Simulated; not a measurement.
Nudged elastic band run: CH3AlSe

Input:

```yaml
crystal:
  periodic: [false, false, false]
  atoms:
    - { symbol: C, position_ang: [-0.242085, -0.079366, -0.77391] }
    - { symbol: Al, position_ang: [0.246539, 0.428928, 1.017524] }
    - { symbol: Se, position_ang: [0.475747, -1.689867, 0.304561] }
    - { symbol: H, position_ang: [-1.281402, -0.255952, -1.079728] }
    - { symbol: H, position_ang: [0.398884, 0.115449, -1.643452] }
    - { symbol: H, position_ang: [0.402317, 1.480809, 2.174995] }
magnetization:
  spin_polarized: true
basis:
  gaussian: { orbitals: def2-SVP }
hamiltonian:
  xc: pbe0
  dispersion: d4
neb:
  order_check: false
  images: 9
  f_tol: 0.05
  max_iterations: 60
  spring: 0.1
  final_atoms:
    - { symbol: C, position_ang: [0.54433675, 0.23045823, -0.79379323] }
    - { symbol: Al, position_ang: [0.37777042, 0.75181373, 0.90025063] }
    - { symbol: Se, position_ang: [-0.31277523, -1.39902672, -0.14461915] }
    - { symbol: H, position_ang: [-1.77398071, -1.22165586, -0.45479748] }
    - { symbol: H, position_ang: [0.83375432, 0.25830236, -1.84341481] }
    - { symbol: H, position_ang: [0.33089445, 1.38010926, 2.33636404] }
  initial_path:
    images:
      - { positions_ang: [[-0.242085, -0.079366, -0.77391], [0.246539, 0.428928, 1.017524], [0.475747, -1.689867, 0.304561], [-1.281402, -0.255952, -1.079728], [0.398884, 0.115449, -1.643452], [0.402317, 1.480809, 2.174995]] }
      - { positions_ang: [[-0.23317384, 0.01311006, -0.78174275], [0.25290621, 0.44502848, 1.02778086], [0.37780125, -1.66485362, 0.28785428], [-1.26300593, -0.42631662, -1.07923653], [0.42200558, 0.15860813, -1.64199777], [0.44346672, 1.47442456, 2.18733191]] }
      - { positions_ang: [[-0.22426267, 0.10558613, -0.78957549], [0.25927341, 0.46112896, 1.03803772], [0.27985551, -1.63984024, 0.27114756], [-1.24460986, -0.59668123, -1.07874505], [0.44512717, 0.20176726, -1.64054354], [0.48461645, 1.46804013, 2.19966881]] }
      - { positions_ang: [[-0.21535151, 0.19806219, -0.79740824], [0.26564062, 0.47722943, 1.04829458], [0.18190976, -1.61482686, 0.25444084], [-1.22621379, -0.76704585, -1.07825358], [0.46824875, 0.2449264, -1.63908931], [0.52576617, 1.46165569, 2.21200572]] }
      - { positions_ang: [[-0.20644035, 0.29053825, -0.80524098], [0.27200783, 0.49332991, 1.05855144], [0.08396402, -1.58981348, 0.23773411], [-1.20781773, -0.93741047, -1.07776211], [0.49137033, 0.28808553, -1.63763508], [0.5669159, 1.45527126, 2.22434262]] }
      - { positions_ang: [[-0.19752918, 0.38301432, -0.81307373], [0.27837504, 0.50943039, 1.0688083], [-0.01398173, -1.5648001, 0.22102739], [-1.18942166, -1.10777508, -1.07727064], [0.51449191, 0.33124466, -1.63618086], [0.60806562, 1.44888682, 2.23667953]] }
      - { positions_ang: [[-0.049156, 0.3525031, -0.80921763], [0.29825411, 0.55790706, 1.03509677], [-0.07374043, -1.53164543, 0.14789808], [-1.30633347, -1.13055124, -0.95277601], [0.57834439, 0.3166562, -1.67762765], [0.55263139, 1.43513131, 2.25661643]] }
      - { positions_ang: [[0.09921719, 0.32199188, -0.80536153], [0.31813319, 0.60638373, 1.00138523], [-0.13349913, -1.49849075, 0.07476878], [-1.42324528, -1.15332739, -0.82828138], [0.64219688, 0.30206774, -1.71907444], [0.49719715, 1.4213758, 2.27655333]] }
      - { positions_ang: [[0.24759038, 0.29148066, -0.80150543], [0.33801226, 0.65486039, 0.9676737], [-0.19325783, -1.46533607, 0.00163947], [-1.54015709, -1.17610355, -0.70378674], [0.70604936, 0.28747928, -1.76052123], [0.44176292, 1.40762028, 2.29649023]] }
      - { positions_ang: [[0.39596356, 0.26096944, -0.79764933], [0.35789134, 0.70333706, 0.93396216], [-0.25301653, -1.43218139, -0.07148984], [-1.6570689, -1.1988797, -0.57929211], [0.76990184, 0.27289082, -1.80196802], [0.38632869, 1.39386477, 2.31642714]] }
      - { positions_ang: [[0.54433675, 0.23045823, -0.79379323], [0.37777042, 0.75181373, 0.90025063], [-0.31277523, -1.39902672, -0.14461915], [-1.77398071, -1.22165586, -0.45479748], [0.83375432, 0.25830236, -1.84341481], [0.33089445, 1.38010926, 2.33636404]] }
```

Command:

```bash
$ dft run input.yaml --threads 2 --pin off --max-ram 3072MiB --backend cpu --events-out ev --progress --plain --runs-dir out
```

Output, in part (warnings, iteration lines, the closing report on the highest movable image, with atoms numbered from 0):

```
NEB end point (image 0): max|allowed force component| = 9.469e-3 eV/Å (the criterion of neb.relax_end_points is 1.000e-2)
NEB end point (image 10): max|allowed force component| = 8.575e-3 eV/Å (the criterion of neb.relax_end_points is 1.000e-2)
NEB iter   1: max|band force component| = 3.442e0 eV/Å  barrier→ = 4.2691 eV  barrier← = 2.1089 eV  Δτ_max = 0.2000 Å  (476 SCF iters)
NEB iter   2: max|band force component| = 1.501e0 eV/Å  barrier→ = 3.4668 eV  barrier← = 1.3066 eV  Δτ_max = 0.2000 Å  (314 SCF iters)
NEB iter   3: max|band force component| = 2.352e0 eV/Å  barrier→ = 3.3427 eV  barrier← = 1.1825 eV  Δτ_max = 0.1021 Å  (299 SCF iters)
NEB iter   4: max|band force component| = 4.830e-1 eV/Å  barrier→ = 3.3140 eV  barrier← = 1.1538 eV  CI = image 6  Δτ_max = 0.1125 Å  (298 SCF iters)
NEB iter   5: max|band force component| = 2.367e-1 eV/Å  barrier→ = 3.3153 eV  barrier← = 1.1551 eV  CI = image 6  Δτ_max = 0.0525 Å  (309 SCF iters)
NEB iter   6: max|band force component| = 1.487e-1 eV/Å  barrier→ = 3.3023 eV  barrier← = 1.1421 eV  CI = image 6  Δτ_max = 0.0226 Å  (290 SCF iters)
NEB iter   7: max|band force component| = 1.013e-1 eV/Å  barrier→ = 3.3011 eV  barrier← = 1.1409 eV  CI = image 6  Δτ_max = 0.0122 Å  (292 SCF iters)
NEB iter   8: max|band force component| = 5.620e-2 eV/Å  barrier→ = 3.2999 eV  barrier← = 1.1397 eV  CI = image 6  Δτ_max = 0.0083 Å  (269 SCF iters)
NEB iter   9: max|band force component| = 3.756e-2 eV/Å  barrier→ = 3.2993 eV  barrier← = 1.1391 eV  CI = image 6  Δτ_max = 0.0000 Å  (648 SCF iters)
Total energy: -73006.02103492 eV, -2682.9217877750 hartree
Atom 0 at     0.008929     0.449238    -0.907646 Å, force     0.039403    -0.018615     0.030889 eV/Å
Atom 1 at     0.312204     0.584486     0.891581 Å, force    -0.021854     0.007311    -0.023162 eV/Å
Atom 2 at    -0.105274    -1.696531     0.154861 Å, force     0.007460    -0.003565     0.001195 eV/Å
Atom 3 at    -1.162996    -0.934854    -0.592686 Å, force     0.000765     0.014487    -0.009130 eV/Å
Atom 4 at     0.568509     0.307966    -1.841520 Å, force    -0.028324     0.001756    -0.000790 eV/Å
Atom 5 at     0.378628     1.289696     2.295400 Å, force     0.002550    -0.001374     0.000997 eV/Å
Dipole moment:     0.153310     0.149147     0.241309 e Å
```

It converged. Another band between the same ends (9 images) ends at a top of the same energy, where a vibrational analysis finds 1 clearly imaginary mode. The orbitals stay closed-shell, which can raise the energy where a bond breaks towards radicals; this wasn't checked here.

Final band (atoms are numbered from 1 in the order of the input):

```json
{"image": "0", "path coordinate (Å)": "0.00", "energy (eV)": "0.00", "C1–H4 (Å)": "1.10", "Se3–H4 (Å)": "2.66"}
{"image": "1", "path coordinate (Å)": "0.21", "energy (eV)": "0.11", "C1–H4 (Å)": "1.09", "Se3–H4 (Å)": "2.48"}
{"image": "2", "path coordinate (Å)": "0.43", "energy (eV)": "0.47", "C1–H4 (Å)": "1.08", "Se3–H4 (Å)": "2.28"}
{"image": "3", "path coordinate (Å)": "0.66", "energy (eV)": "1.09", "C1–H4 (Å)": "1.12", "Se3–H4 (Å)": "2.06"}
{"image": "4", "path coordinate (Å)": "0.89", "energy (eV)": "2.03", "C1–H4 (Å)": "1.26", "Se3–H4 (Å)": "1.83"}
{"image": "5", "path coordinate (Å)": "1.14", "energy (eV)": "3.00", "C1–H4 (Å)": "1.52", "Se3–H4 (Å)": "1.64"}
{"image": "6", "path coordinate (Å)": "1.39", "energy (eV)": "3.30", "C1–H4 (Å)": "1.84", "Se3–H4 (Å)": "1.50"}
{"image": "7", "path coordinate (Å)": "1.66", "energy (eV)": "3.10", "C1–H4 (Å)": "2.11", "Se3–H4 (Å)": "1.45"}
{"image": "8", "path coordinate (Å)": "1.92", "energy (eV)": "2.66", "C1–H4 (Å)": "2.32", "Se3–H4 (Å)": "1.45"}
{"image": "9", "path coordinate (Å)": "2.17", "energy (eV)": "2.28", "C1–H4 (Å)": "2.53", "Se3–H4 (Å)": "1.47"}
{"image": "10", "path coordinate (Å)": "2.41", "energy (eV)": "2.16", "C1–H4 (Å)": "2.76", "Se3–H4 (Å)": "1.50"}
```

Time of the run: 2.5 min on 2 threads of Intel(R) Xeon(R) Platinum 8488C (Sapphire Rapids) (shared host), peak memory 0.27 GiB.
